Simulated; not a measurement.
Results of a calculation; reference values are marked as such.
Bk11+, 86 electrons, occupied as [Hg] 5f4 6p2 (the NIST ground configuration).

Code: a radial shooting solver on a logarithmic mesh with Libxc functionals. Model: scalar-relativistic Kohn-Sham, PBE, spin-unpolarised, spherical densities, point nucleus.

Energy parts (eV):
part                       energy
total                  -872001.40
kinetic                1053534.69
electron-nucleus      -2217439.68
Hartree                 305865.12
exchange-correlation    -13961.53

Orbitals (lengths in bohr, moments of r in powers of bohr; <r^-3> diverges for s and p1/2):
orbital,occ.,eigenvalue (eV),<r^-3>,<r^2>
1s,2,-132557.6,-,0.0002237
2s,2,-25448.97,-,0.003321
2p,6,-20724.54,59770,0.003069
3s,2,-6671.164,-,0.02130
3p,6,-5377.394,14810,0.02340
3d,10,-4353.789,1561,0.01958
4s,2,-1886.929,-,0.09712
4p,6,-1465.501,4010,0.1152
4d,10,-1075.844,389.6,0.1248
4f,14,-674.6473,89.14,0.1198
5s,2,-567.1736,-,0.3991
5p,6,-432.3487,1027,0.5073
5d,10,-298.7830,85.92,0.6657
5f,4,-171.5450,13.26,1.059
6s,2,-214.4000,-,1.577
6p,2,-173.0704,259.8,2.081

The highest occupied level is 5f at -171.55 eV. The density falls to 0.001 e/bohr^3 at r = 2.57 bohr.

The calculation behind this took 0.18 s (wall time) on one thread (processor not recorded).
